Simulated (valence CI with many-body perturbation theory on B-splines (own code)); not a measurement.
## Questions on At LXXIX

Computed by valence CI with perturbative core correlation (CI+MBPT): five valence electrons over a frozen Dirac-Fock core [He], a basis of 9 s, 9 p, 8 d, 6 f, 3 g, 1 h functions for each j, with the one-electron correlation potential Σ1 (screened to all orders), the two-electron term Σ2, the three-electron term Σ3, Breit, model QED; selected single and double excitations, second order for the rest (own B-spline code, finite nucleus).

The last digits are not significant, and no measured levels were compared; by estimate large intervals hold to a few tenths of a per cent, small ones and those within an open d or f shell to about a per cent. Among the levels kept, up to 1200 cm⁻¹ of a level comes from second order outside the variational space, and about a tenth of that is noise between levels of different J, which matters for small intervals.

Levels are named by their leading jj configuration (3d3/2^4 stands for four electrons in 3d with j = 3/2), which in mixed levels can hold well under half, so a name can repeat and another be missing.

Rates and lifetimes use the calculated energies. Strong lines usually hold to 10 to 20 %, long lifetimes can be off by a factor of two.

(1) What is the ground level?

(2) Where does the other parity begin?

(3) Among levels below 128820 × 10³ cm⁻¹, which E1 lines absorb most strongly from the ground level?

(4) Name the longest-lived excited levels whose lifetime is computed, and their main decay.

(5) What are the static dipole polarisabilities of the lowest levels?

(6) How well does LS coupling describe the low levels?

(7) What is the ionisation energy?

Answers

(1) (2s^2 2p1/2^2 2p3/2) J=3/2, composition 49 % 2s2 2p3 2P° + 28 % 2s2 2p3 2D° + 23 % 2s2 2p3 4S°, g = 1.294.

(2) At (2s 2p1/2^2 2p3/2^2) J=5/2, 25111 × 10³ cm⁻¹.

(3) to (2s^2 2p1/2^2 3d5/2) J=5/2 at 0.09649 nm, f = 0.547; to (2s^2 2p1/2 2p3/2 3d3/2) J=5/2 at 0.08060 nm, f = 0.489; to (2s^2 2p1/2 2p3/2 3d3/2) J=3/2 at 0.08057 nm, f = 0.292.

(4) (2s^2 2p1/2 2p3/2^2) J=5/2 at 21778 × 10³ cm⁻¹ lives 33.0 ps, mostly by M1 to (2s^2 2p1/2^2 2p3/2) J=3/2; (2s^2 2p1/2 2p3/2^2) J=1/2 at 22321 × 10³ cm⁻¹ lives 10.8 ps, mostly by M1 to (2s^2 2p1/2^2 2p3/2) J=3/2; (2s^2 2p1/2 2p3/2^2) J=3/2 at 21597 × 10³ cm⁻¹ lives 5.81 ps, mostly by M1 to (2s^2 2p1/2^2 2p3/2) J=3/2.

(5) (2s^2 2p1/2^2 2p3/2) J=3/2 2.97e-05 (tensor 5.4e-06) bohr³, of which the core gives 1.10e-07.

(6) Among the lowest 20 levels the leading LS term, summed over configurations, holds 63 % on average. For single configurations the figures are 63 % in LS and 100 % in jj coupling. Terms mix most in the J = 3/2 level at 101120 × 10³ cm⁻¹, where the leading one holds 36 %.

(7) 22425 eV; NIST lists 22420 ± 120 eV (theoretical).

Time and hardware: the calculation behind this took 2.8 min of wall time on one thread of Arm Neoverse V1. The host was shared with other jobs.
